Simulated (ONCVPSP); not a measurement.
Building the ONCV potential for thallium (LDA (Perdew-Wang 92), fully relativistic).

ONCVPSP 4.0.1 was run on this input:

```
# ATOM AND REFERENCE CONFIGURATION
# atsym  z   nc   nv     iexc    psfile
  Tl 81.00   13    2  -001012      upf
#
#   n    l    f
    1    0    2.00
    2    0    2.00
    2    1    6.00
    3    0    2.00
    3    1    6.00
    3    2   10.00
    4    0    2.00
    4    1    6.00
    4    2   10.00
    4    3   14.00
    5    0    2.00
    5    1    6.00
    5    2   10.00
    6    0    2.00
    6    1    1.00
#
# PSEUDOPOTENTIAL AND OPTIMIZATION
# lmax
    2
#
#   l,   rc,      ep,       ncon, nbas, qcut
    0    1.75    0.00    4    8    3.40
    1    2.40    0.00    4    8    3.80
    2    2.60    0.19    4    8    3.70
#
# LOCAL POTENTIAL
# lloc, lpopt,  rc(5),   dvloc0
    4    5    1.20    1.00
#
# VANDERBILT-KLEINMAN-BYLANDER PROJECTORs
# l, nproj, debl
    0    1    3.90
    1    2    3.60
    2    3    1.00
#
# MODEL CORE CHARGE
# icmod, fcfact, rcfact
    0    0.00    0.00
#
# LOG DERIVATIVE ANALYSIS
# epsh1, epsh2, depsh
   -2.00    5.00    0.02
#
# OUTPUT GRID
# rlmax, drl
    6.00    0.01
#
# TEST CONFIGURATIONS
# ncnf
    4
# nvcnf
#   n    l    f
    2
    6    0    2.00
    6    1    0.00
#
    2
    6    0    1.00
    6    1    0.00
#
    2
    6    0    2.00
    6    1    0.50
#
    2
    6    0    1.00
    6    1    2.00
#
```

Command:

```bash
oncvpspr.x < Tl.dat > Tl.out
```

The program printed (shortened: citation, most of the input echo, consistency checks and plot data are left out):

```
ONCVPSP  (Optimized Norm-Conservinng Vanderbilt PSeudopotential)
relativistic version 4.0.1

#   n    l    f        energy (Ha)
    1    0    2.00    -3.1392332D+03
    2    0    2.00    -5.5850892D+02
    2    1    6.00    -4.6035755D+02    -5.3620134D+02
    3    0    2.00    -1.3328022D+02
    3    1    6.00    -1.0635613D+02    -1.2321415D+02
    3    2   10.00    -8.6115028D+01    -8.9717314D+01
    4    0    2.00    -2.9716547D+01
    4    1    6.00    -2.1275665D+01    -2.5383678D+01
    4    2   10.00    -1.3431760D+01    -1.4198075D+01
    4    3   14.00    -4.1149584D+00    -4.2841181D+00
    5    0    2.00    -4.8107158D+00
    5    1    6.00    -2.5994189D+00    -3.3509124D+00
    5    2   10.00    -5.4072392D-01    -6.2203743D-01
    6    0    2.00    -3.6021937D-01
    6    1    1.00    -8.4617812D-02    -1.2440515D-01

Reference configufation results
  iterations    24
  all-electron total energy (Ha)   -2.02778236D+04

Begin loop to  construct optimized pseudo wave functions
and semi-local pseudopoentials for all angular momenta

Calculating optimized projector #   1

 for l=   0

    Fraction of norm inside rc  0.194046
    Optimizing pswf for qcut=   3.39 a_B^-1,  ecut=   5.76 Ha
    Residual kinetic energy error=  1.98D-03 Ha
 ERROR pspot:  first pseudo wave function has node,          program will stop
 ERROR pspot: try changing psp parameters for this l
```

The run stopped because the optimised pseudo-wave of the first projector has a node, so the radial equation cannot be inverted for a potential.

The run took about 0.47 s on one core of a shared server CPU.
